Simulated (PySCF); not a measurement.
# Unknown compound

Molecular formula: C₁₁H₁₂. Simulated spectra:

¹H NMR (400 MHz, computed): δ 7.59 (m, 2H), 7.54 (m, 2H), 7.48 (m, 1H), 5.41 (br s, 1H), 5.15 (br s, 1H), 3.91 (m, 1H), 2.99 (m, 1H), 2.91 (m, 1H), 2.55 (m, 1H), 1.90 (m, 1H).

¹³C{¹H} NMR (computed): δ 164.7 (C), 153.5 (C), 133.9 (CH), 133.6 (CH), 131.7 (CH), 116.6 (CH2), 51.2 (CH), 29.9 (CH2), 29.8 (CH2).

How the numbers were obtained: GFN2-xTB structure, shielding tensors at PBE0/pcSseg-1 (GIAO), in PySCF 2.14 (rapidly exchanging positions averaged, non-relativistic, one computed conformer, no solvent model).

Chemical shifts δ = σref − σ; TMS for ¹H (σ = 31.72 ppm) and ¹³C (σ = 186.93 ppm), all at this level.

Task: Which of these isomers gave the spectra?
A. C=C1CC[C@H]1c1ccccc1
B. C#Cc1c(C)cccc1CC
C. C=C(C)C(=C)c1ccccc1
D. C=CC#C/C=C/C#CC(C)C
E. C#C[C@@H]1C[C@H]1C1=CCC=CC1

Result: A. 

- The formula gives 6 degrees of unsaturation (2 rings in the answer).
- 9 carbon signals for 11 carbons: some carbons are equivalent by symmetry or fast rotation.
- Carbon types of the structure: 2 × C, 6 × CH, 3 × CH2, which accounts for all hydrogens.
- δC 164.7: fully substituted alkene carbon; the olefinic region.
- δC 153.5: substituted aromatic carbon.
- δC 133.9, 133.6, 131.7: aromatic CH; the aromatic region.
- δC 116.6: terminal =CH2 carbon; the olefinic region.
- δH 5.41, 5.15: hydrogen on a terminal =CH2 carbon; a vinylic proton, deshielded by the sp2 carbon and the C=C anisotropy.

The others: C#C[C@@H]1C[C@H]1C1=CCC=CC1 would give 11 carbon signals, not 9; C=CC#C/C=C/C#CC(C)C would give 10 carbon signals, not 9; C=C(C)C(=C)c1ccccc1 would give 8 signals for carbon-bound and other non-exchanging H, not 10; C#Cc1c(C)cccc1CC would give 11 carbon signals, not 9.

Shifts are as computed. Against solution values, carbons near 30 ppm lie about +3 ppm off and those near 130 ppm about +5 ppm. Of 1211 compounds with measured shifts, 218 miss one by over three times the rms of a fit or turn the order of signals round; such compounds aren't used in these exercises. Multiplicities follow the n + 1 count of equivalent neighbours, as no J values were calculated; m marks all less simple cases, F and P coupling included.

Timing: 5 timed runs behind this (PBE0/pcSseg-1 NMR shielding; inputs of 23 atoms) needed 55 to 96 s of wall time each (median 69 s), on one thread of Arm Neoverse N1 or Arm Neoverse V1 (where recorded). Some hosts were shared, so the times are rough.
